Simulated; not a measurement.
`FCO[SiH2]F` + `NCCCF` → `N[SiH](F)OCF` + `CCCF`  (formal exchange of groups at the Si–H bond)

Gas-phase electronic energies from the program, PBE0-D4/def2-TZVP geometries. CCSD(T)/CBS is the MP2 limit (def2-TZVPP, def2-QZVPP) plus CCSD(T) − MP2 in def2-TZVPP, frozen cores. DFT in def2-TZVPP. One conformer a species, not always the lowest.

| level | ΔE (kJ/mol) |
| --- | --- |
| PBE-D4 | -151.6 |
| ωB97X-V | -154.1 |
| PBE | -150.3 |
| PBE0 | -153.9 |
| MP2/def2-TZVPP | -160.1 |
| HF/def2-QZVPP | -156.2 |
| MP2/def2-QZVPP | -161.7 |
| SCS-MP2/def2-QZVPP | -157.0 |

What does CCSD(T)/CBS give? (Estimate.)

The program gave: -157.9 kJ/mol. The listed levels differ from it by 6.3, 3.8, 7.6, 4.0, -2.2, 1.7, -3.8, 0.9 kJ/mol.

Largest T1 diagnostic among the species: 0.012.

From PBE to PBE0 (25 % exact exchange), in def2-TZVPP and without D4, ΔE moves by −3.6 kJ/mol.

CCSD(T)/CBS has its own doubt, a few kJ/mol and more with outer-core shells, so smaller differences from it don't rank the levels.

Wall-clock times of runs on species here (9 to 13 atoms): PBE-D4/def2-TZVPP single point (4 runs), 1.4 to 2.6 s each; CCSD(T)/def2-TZVPP single point (4 runs), 36 s to 5.3 min each. They ran on 4 threads of various Arm Neoverse and Intel Xeon processors. The hosts were shared, so the times are rough. The program was a development build.
